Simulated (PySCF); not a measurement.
**Bonding in (H2Ga-mu-NHMe)3**

(H2Ga-mu-NHMe)3, C3H18Ga3N3.
Geometry (PBE0-D3(BJ)/def2-SVP, Å), atoms numbered from 1 in this order:
```
atom  x, y, z in Å
Ga1   -0.010   -1.811   -0.779
H2     0.592   -3.271   -0.766
H3    -0.973   -1.288   -1.916
N4    -0.889   -1.495    0.993
C5     0.005   -1.720    2.137
Ga6   -1.921    0.236    1.055
H7    -1.701    0.893    2.468
H8    -3.340   -0.089    0.444
N9    -0.930    1.361   -0.282
C10   -1.427    2.743   -0.249
Ga11   1.060    1.325   -0.059
H12    1.381    1.367    1.484
H13    1.665    2.353   -1.094
N14    1.527   -0.522   -0.713
C15    2.202   -0.514   -2.019
H16   -1.624   -2.206    1.024
H17    0.767   -0.928    2.170
H18    0.518   -2.694    2.067
H19   -0.539   -1.679    3.093
H20   -1.147    0.964   -1.199
H21   -2.517    2.789   -0.414
H22   -1.224    3.183    0.740
H23   -0.932    3.374   -1.006
H24    2.185   -0.894   -0.026
H25    1.515   -0.126   -2.786
H26    3.094    0.133   -2.018
H27    2.508   -1.529   -2.327
```

Bond orders from the PBE0/pcSseg-1 (pcSseg-2 on Ga) density (PySCF). Geometry: PBE0-D3(BJ)/def2-SVP, one conformer, isolated molecule. The calculation is non-relativistic, for gallium too.

(1) Give the Mayer order of every bond between heavy atoms, beside its length.

Answers

(1) 
```tsv
bond	length (Å)	Mayer order
Ga1–N4	2.003	0.617
Ga1–N14	2.007	0.610
N4–C5	1.469	0.933
N4–Ga6	2.016	0.577
Ga6–N9	2.009	0.598
N9–C10	1.469	0.936
N9–Ga11	2.003	0.611
Ga11–N14	2.015	0.573
N14–C15	1.471	0.932
```

By pair of heavy elements: Ga–N: lowest Ga11–N14 (0.573, 2.015 Å), highest Ga1–N4 (0.617, 2.003 Å). C–N: all 3 within 0.02 of one another (0.932 to 0.936).

**Question.** And the bonds to hydrogen?

**Answer.** Ga–H: 0.92 to 0.95 (6 bonds); H–N: 0.87 to 0.88 (3 bonds); C–H: 0.95 (9 bonds).

**Question.** Sum the orders of all bonds at each heavy atom with more than one neighbour.

**Answer.** Ga1 3.082, N4 3.005, C5 3.781, Ga6 3.066, N9 3.016, C10 3.784, Ga11 3.051, N14 2.995, C15 3.778. Orders between atoms that aren't bonded are not in these sums.

The Mayer order sums products of elements of PS (density times overlap matrix) between the two atoms' basis functions, so it depends on the basis set.

Time and hardware: the PBE0/pcSseg-1 Ga:pcSseg-2 NMR shielding run behind this (27 atoms in its input) took 1.7 min (wall time) on 2 threads of Intel Xeon 6975P-C, with a peak memory of 3.1 GiB. The host was shared with other jobs, which can slow a run.
